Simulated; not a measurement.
Input (RPA@PBE/def2-QZVPP): A basis named .json is the Basis Set Exchange file of that set.

Input:
```yaml
crystal:
  periodic: [false, false, false]
  atoms:
    - {symbol: Sb, position_ang: [0.00343563, -0.00004988, 0.25533134]}
    - {symbol: F, position_ang: [-1.37945032, -1.00852517, -0.46401559]}
    - {symbol: F, position_ang: [-0.19341695, 1.69352816, -0.47944651]}
    - {symbol: F, position_ang: [1.55339872, -0.68472034, -0.50341548]}
basis:
  gaussian:
    orbitals: def2-QZVPP.json
hamiltonian:
  xc: pbe
total_charge: 1
magnetization: {spin_polarized: true, initial_magnetization: 1}
correlation: {method: rpa, electrons: outside_noble_gas}
```

End of the output:

```
integrals: 0.71 GiB planned
1594 factors; integrals over basis functions are off by at most 8.7e-4 eV
mean field: 1.33 GiB planned
mean field evaluation 1: about -14654.1677 eV, gradient 8.8e1 eV
mean field evaluation 2: about -14654.1639 eV, gradient 8.8e1 eV
mean field evaluation 4: about -14675.8109 eV, gradient 1.2e1 eV
mean field evaluation 8: about -14676.3575 eV, gradient 1.3e0 eV
mean field evaluation 16: about -14676.3622 eV, gradient 4.8e-4 eV
mean field evaluation 32: about -14637.8292 eV, gradient 2.4e1 eV
mean field -14676.36216191 eV, -539.3463614547 hartree, gradient 4.0e-6 eV, S^2 0.752053; 0 other end points of the search recorded, 0 dependent functions left out
12 core orbitals not correlated
reference -14621.33629145 eV, -537.3241980131 hartree; 13, 12 occupied and 228, 229 virtual orbitals, 1594 factors
Total energy: -14660.91072307 eV, -538.7785315507 hartree
```
